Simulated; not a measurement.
Reaction (cleavage of the Ga–Ge bond): `[Cl][GaH][GeH3]` + `NCN` → `NC[NH][GaH][Cl]` + GeH₄

Computed with an electronic-structure code on PBE0-D4/def2-TZVP structures; ΔE is electronic, products minus reactants. CCSD(T)/CBS adds triple-zeta CCSD(T) − MP2 to the extrapolated MP2 energy (def2 sets, frozen cores). DFT in def2-TZVPP. For Ga, Ge outer-core shells are correlated without core-valence functions, which leaves a few kJ/mol of doubt a bond. Scalar relativity is left out up to krypton. Each species was taken in one conformer, which may not be the lowest.

```csv
level,ΔE (kcal/mol)
PBE-D4,-1.5
r2SCAN,-3.2
MP2/def2-TZVPP,-5.9
SCS-MP2/def2-QZVPP,-5.8
```

Question: What does CCSD(T)/CBS give? (Best estimate.)

Answer: the program gave: -4.3 kcal/mol. The listed levels differ from it by 2.8, 1.1, -1.6, -1.5 kcal/mol.

Largest T1 diagnostic among the species: 0.013.

The D4 term adds −0.9 kcal/mol with B3LYP and −0.5 kcal/mol with PBE0; it sums over pairs of atoms, weighted by their polarisabilities, and B3LYP, whose exchange is more repulsive, gets the larger term. In def2-TZVPP, CCSD(T) changes the Hartree–Fock value by −1.2 kcal/mol (the triples alone add −0.5 kcal/mol) and MP2 changes it by −2.3 kcal/mol.

B3LYP here is the variant with VWN-RPA as its local correlation; programs differ in this.

CCSD(T)/CBS has its own doubt, a few kJ/mol and more with outer-core shells, so smaller differences from it don't rank the levels.

Wall times of runs on species here (5 to 11 atoms): PBE-D4/def2-TZVPP single point (4 runs), 0.8 to 2.4 s each; MP2/def2-QZVPP single point (3 runs), 9 to 24 s each; CCSD(T)/def2-TZVPP single point (4 runs), 2.8 s to 4.1 min each; PBE0-D4/def2-TZVP vibrational analysis (3 runs), 17 to 65 s each. They ran on 2 to 4 threads of Arm Neoverse V1 or Arm Neoverse V2 (where recorded). Some hosts were shared, so the times are rough. The program was a development build.
